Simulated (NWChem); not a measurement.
|  | SMILES | formula | geometry optimised at |
|---|---|---|---|
| A | [CH3][Be][SiH3] | CH6BeSi | B3LYP/6-31G* (spherical d) |
| B | [Cl][ZrH2][Cl] | ZrH2Cl2 | PBE0/def2-SVP |
| C | N[SiH2]F | SiNH4F | PBE-D3(BJ)/def2-SVP |
| D | [SH][SnH2][SH] | SnH4S2 | PBE0/def2-SVP |

Question: Rank by dipole moment, lowest first, as NWChem gives it at r2SCAN0/def2-TZVP; def2 core potentials past Kr. Flexible species stand in one conformer each, which need not be the lowest.

Answer: B (0.39 D), D (0.74 D), A (1.20 D), C (1.92 D)
